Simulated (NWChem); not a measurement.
```json
[
 {"": "A", "SMILES": "CC(C)N", "formula": "C3H9N", "geometry optimised at": "PBE0/def2-SVP"},
 {"": "B", "SMILES": "FC(Cl)(F)F", "formula": "CClF3", "geometry optimised at": "PBE0/def2-SVP"},
 {"": "C", "SMILES": "ClB(Cl)B(Cl)Cl", "formula": "B2Cl4", "geometry optimised at": "PBE0/def2-SVP"},
 {"": "D", "SMILES": "[Si]=S", "formula": "SiS, singlet", "geometry optimised at": "PBE0/def2-SVP"}
]
```

### Question
Rank by dipole moment, lowest first, as NWChem gives it at B3LYP/6-311++G**. Flexible species stand in one conformer each, which need not be the lowest.

### Answer
C (0.00 D), B (0.42 D), A (1.36 D), D (1.93 D)
